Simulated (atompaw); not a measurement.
**Pseudopotential generation for Ir (Z = 77): PAW (atompaw), PBE, scalar-relativistic.**

```
Element                 : Ir (Z = 77)
Generator               : atompaw 4.2.0.5
Type                    : PAW
Functional              : PBE
Relativity              : scalar-relativistic
Frozen core             : [Kr] 4d10 4f14
Valence charge          : 17
Reference configuration : 5s2 5p6 5d7 6s2 6p0
Partial waves           : 5s (bound): rc 1.60 bohr; 6s (bound): rc 1.85 bohr; 5p (bound): rc 1.75 bohr; 6p (bound, empty): rc 1.85 bohr; 5d (bound): rc 1.85 bohr; 5d channel at 0.35 Ry: rc 1.85 bohr
Local potential         : bessel scheme, radius 1.40 bohr
Core correction         : smooth core density matched at 1.80 bohr
Augmentation charge     : besselshape compensation charge, radius 1.50 bohr; PAW radius 1.85 bohr; waves and projectors: custom rrkj gramschmidtortho
```

Q: Does this generation succeed?

A: No. atompaw 4.2.0.5 stopped with "atompaw: The overlap operator has at least one negative eigenvalue!": the overlap operator built from these waves and projectors is not positive definite.

Run time: the atompaw run behind this lasted 8.5 s of wall time on one thread (processor not recorded).
